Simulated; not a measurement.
Species: Ds I. Configuration: [Rn] 5f13 6d10 7s1 (a chosen configuration; the ground configuration is not known). Method: Dirac Kohn-Sham, LDA (Slater exchange, Perdew-Wang correlation), spin-unpolarised, spherical densities, point nucleus; open shells fill j = l - 1/2 first; computed with a radial shooting solver on a logarithmic mesh with Libxc functionals.

Spin-orbit splittings of the eigenvalues, e(l+1/2) - e(l-1/2), with zeta = 2 splitting/(2l+1) and mean radii in bohr:

shell  occ.  splitting (eV)  zeta (eV)  <r> j=l-1/2  <r> j=l+1/2
2p        6            9822       6548      0.03249      0.04557
3p        6            2366       1577       0.1020       0.1253
3d       10           411.5      164.6       0.1069       0.1133
4p        6           669.3      446.2       0.2322       0.2752
4d       10           109.5      43.82       0.2668       0.2783
4f       14           31.99      9.139       0.2577       0.2631
5p        6           189.9      126.6       0.4780       0.5632
5d       10           27.09      10.84       0.5980       0.6239
5f       13           5.504      1.573       0.7360       0.7538
6p        6           38.28      25.52        1.039        1.280
6d       10           2.663      1.065        1.776        1.955

The run behind this needed 0.32 s on one thread (processor not recorded).
